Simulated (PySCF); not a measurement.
# Ionisation energy of Am⁷⁸⁺ by level of theory

Am⁷⁸⁺ [Ne] 3s2 3p5 (2P) → Am⁷⁹⁺ [Ne] 3s2 3p4 (3P), as a difference of total energies. Calculation: PySCF 2.14, in an uncontracted even-tempered set (16 s from 27 bohr⁻², ratio 2.5; 13 p from 36 bohr⁻², ratio 2.5; 4 d from 140 bohr⁻², ratio 2.7; 4 f from 210 bohr⁻², ratio 2.7); scalar relativity by spin-free X2C-1e. Correlated levels: outer shells: 1s2 frozen; virtual orbitals above 40 to 60 times the deepest correlated orbital energy dropped. The calculations carry no spin-orbit coupling.

| method | ionisation energy (eV) |
| --- | --- |
| UHF | 11007.6 |
| LDA | 11008.5 |
| PBE | 11010.5 |
| PBE0 | 11010.3 |
| r2SCAN | 11011.4 |
| PBEsol | 11009.0 |
| r2SCAN0 | 11010.9 |
| MP2 (outer shells) | 11009.0 |
| SCS-MP2 (outer shells) | 11008.9 |

Spin-orbit coupling is strong in these open shells (close to jj coupling). The scalar numbers leave it out and a first-order estimate fails, so it can dominate the gap to the real levels.

Breit and QED terms and the two-electron picture change are absent.

For comparison: 10650 ± 120 eV (theoretical estimate listed by NIST; NIST Atomic Spectra Database, ionization energies).
